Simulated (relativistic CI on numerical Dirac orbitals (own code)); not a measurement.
**Radial parameters of Ds35+**

Method of calculation: Dirac-Coulomb-Breit CI, KLI orbitals optimised for each configuration, model QED, unscaled Slater integrals (own radial code, finite nucleus).

Slater integrals F^k, G^k are unscaled and averaged over j, outside the closed core [Kr] 4d10 4f14; ζ comes from projecting the Hamiltonian with its Breit term on Σ l·s of the shell.

- 5s²5p⁶5d⁷: F^2(5d,5d) = 188750, F^4(5d,5d) = 130800, ζ(5d) = 109990 cm⁻¹; <r>(5d) = 0.5486, <r^2>(5d) = 0.3387 (bohr units).
- 5s²5p⁶5d⁶5f: F^2(5d,5d) = 188780, F^4(5d,5d) = 130820, ζ(5d) = 110220, F^2(5d,5f) = 180710, F^4(5d,5f) = 123930, G^1(5d,5f) = 222610, G^3(5d,5f) = 143940, G^5(5d,5f) = 105690, ζ(5f) = 19965 cm⁻¹; <r>(5d) = 0.5484, <r^2>(5d) = 0.3385, <r>(5f) = 0.5795, <r^2>(5f) = 0.3809 (bohr units).
- 5s²5p⁵5d⁸: ζ(5p) = 1.145e+06, F^2(5d,5d) = 188820, F^4(5d,5d) = 130850, F^2(5p,5d) = 194260, G^1(5p,5d) = 237470, G^3(5p,5d) = 152160, ζ(5d) = 110420 cm⁻¹; <r>(5p) = 0.5022, <r^2>(5p) = 0.2834, <r>(5d) = 0.5483, <r^2>(5d) = 0.3383 (bohr units).

(1) Give the Racah parameters of the d shell in 5s²5p⁶5d⁷.

Averages of the first 10 configurations, taken without configuration mixing, which lowers the lowest level and can move excited configurations by several eV; other configurations of the list can lie among them:

```json
{"Configuration": "5s²5p⁶5d⁷", "Parity": "even", "States": "120", "Average energy above the lowest level (eV)": "44.9"}
{"Configuration": "5s²5p⁶5d⁶5f", "Parity": "odd", "States": "2940", "Average energy above the lowest level (eV)": "263.3"}
{"Configuration": "5s²5p⁵5d⁸", "Parity": "odd", "States": "270", "Average energy above the lowest level (eV)": "306.7"}
{"Configuration": "5s²5p⁴5d⁹", "Parity": "even", "States": "150", "Average energy above the lowest level (eV)": "571.3"}
{"Configuration": "5s²5p⁶5d⁶6s", "Parity": "even", "States": "420", "Average energy above the lowest level (eV)": "300.5"}
{"Configuration": "5s²5p⁶5d⁶5g", "Parity": "even", "States": "3780", "Average energy above the lowest level (eV)": "470.0"}
{"Configuration": "5s5p⁶5d⁸", "Parity": "even", "States": "90", "Average energy above the lowest level (eV)": "561.8"}
{"Configuration": "5s²5p⁶5d⁵5f6s", "Parity": "odd", "States": "7056", "Average energy above the lowest level (eV)": "520.3"}
{"Configuration": "5s²5p⁶5d⁶6p", "Parity": "odd", "States": "1260", "Average energy above the lowest level (eV)": "410.8"}
{"Configuration": "5s²5p⁶5d⁵6s²", "Parity": "even", "States": "252", "Average energy above the lowest level (eV)": "560.4"}
```

## Answers

(1) B = F²/49 − 5F⁴/441 = 2369 cm⁻¹ and C = 35F⁴/441 = 10381 cm⁻¹.

The run behind this took 1.7 s on one thread (processor not recorded).
